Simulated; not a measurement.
Reaction (silylene formation by 1,1-elimination): `C[Si](C)(C)[CH2][In]([Cl])[Cl]` → `C[CH2][In]([Cl])[Cl]` + `C[Si]C`

Gas-phase electronic energies from the program, PBE0-D4/def2-TZVP geometries. CCSD(T)/CBS adds triple-zeta CCSD(T) − MP2 to the extrapolated MP2 energy (def2 sets, frozen cores). Functionals use def2-TZVPP. B3LYP here is the variant with VWN-RPA as its local correlation; programs differ in this. Elements past krypton have def2 core potentials. For In outer-core shells are correlated without core-valence functions, which leaves a few kJ/mol of doubt a bond. Each species was taken in one conformer, which may not be the lowest.

Is it downhill or uphill in electronic energy at CCSD(T)/CBS, and by how much? (Estimate.)

The program gave: Uphill: ΔE = +308.5 kJ/mol.

What do these levels give: LDA (SPW92), B3LYP-D4, r2SCAN0-D4, ωB97M-V, B2PLYP, r2SCAN, B3LYP, r2SCAN0, RPA@PBE/def2-TZVPP, MP2/def2-SVP, SCS-MP2/def2-TZVPP, SCS-MP2/def2-QZVPP? (Best estimate.)

Computed: LDA (SPW92) 319.3, B3LYP-D4 295.2, r2SCAN0-D4 324.7, ωB97M-V 302.3, B2PLYP 288.5, r2SCAN 313.7, B3LYP 266.0, r2SCAN0 317.3, RPA@PBE/def2-TZVPP 283.3, MP2/def2-SVP 304.4, SCS-MP2/def2-TZVPP 305.6, SCS-MP2/def2-QZVPP 309.6 kJ/mol.

Largest T1 diagnostic among the species: 0.012.

From BLYP to BHLYP (50 % exact exchange), in def2-TZVPP and without D4, ΔE moves by +39.4 kJ/mol. In def2-TZVPP, CCSD(T) changes the Hartree–Fock value by +30.2 kJ/mol (the triples alone add +5.5 kJ/mol) and MP2 changes it by +52.5 kJ/mol. Leaving LDA and LC-ωPBE aside and taking each functional with its dispersion term where it has one, the values, not all of them listed here, spread over 44.0 kJ/mol, from BLYP-D4 to r2SCAN0-D4. LDA lies +40.6 kJ/mol from PBE without D4.

Wall times of runs on species here (9 to 19 atoms): PBE0-D4/def2-TZVPP single point (3 runs), 2.3 to 12 s each on 2 to 4 threads, plus one NVIDIA H100 GPU for one of the runs; PBE0-D4/def2-TZVP vibrational analysis (2 runs), 75 to 87 s each on 2 threads, plus one NVIDIA H100 GPU for one of the runs. The processor was AMD EPYC 7R13 (where recorded). Some hosts and some GPUs were shared with other jobs. The program was a development build.
